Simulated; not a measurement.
Molecule: CAu (charge 0, doublet). SMILES: [C][Au]
Geometry: optimised at B3LYP-D3(BJ)/def2-TZVP.

Wanted: vertical electron affinity (to the triplet state of charge -1; a negative value means that the extra electron is unbound and the number depends on the basis; each state is the SCF solution reached for its spin; the UHF <S^2> is 2.45 for the triplet (pure: 2.00) and 1.33 for the doublet (pure: 0.75); for the triplet T1 is 0.077; for the doublet T1 is 0.091), in eV. Conventions: valence correlation only, UHF/UKS for unpaired electrons, spin-orbit terms neglected. The frozen core is the preceding noble-gas configuration, with the filled d and f shells of earlier blocks. Past Kr the def2 sets carry scalar-relativistic core potentials. Rows without aug- sets lack part of the diffuse shells that anions need, so they hang on the basis. CBS marks a two-point X^-3 extrapolation of the correlation energy; Hartree-Fock from the larger set.

```json
[
 {"level": "PBE/def2-TZVPD", "program": "unnamed code", "vertical electron affinity (eV)": "1.76"},
 {"level": "PBE0/def2-TZVPD", "program": "unnamed code", "vertical electron affinity (eV)": "1.75"},
 {"level": "CAM-B3LYP/def2-TZVPD", "program": "unnamed code", "vertical electron affinity (eV)": "1.76"},
 {"level": "wB97X/def2-TZVPD", "program": "unnamed code", "vertical electron affinity (eV)": "1.70"},
 {"level": "CCSD/def2-SVPD", "program": "unnamed code", "vertical electron affinity (eV)": "(withheld)"},
 {"level": "CCSD/def2-TZVPPD", "program": "unnamed code", "vertical electron affinity (eV)": "1.57"},
 {"level": "CCSD/def2-QZVPPD", "program": "unnamed code", "vertical electron affinity (eV)": "1.64"},
 {"level": "CCSD/CBS(def2-TZVPPD,def2-QZVPPD)", "program": "unnamed code", "vertical electron affinity (eV)": "(withheld)"},
 {"level": "CCSD(T)/def2-TZVPPD", "program": "unnamed code", "vertical electron affinity (eV)": "(withheld)"}
]
```

Task: Some entries are withheld; supply them.

Result: 
- CCSD/def2-SVPD, vertical electron affinity (eV): 1.48
- CCSD/CBS(def2-TZVPPD,def2-QZVPPD), vertical electron affinity (eV): 1.68
- CCSD(T)/def2-TZVPPD, vertical electron affinity (eV): 1.65
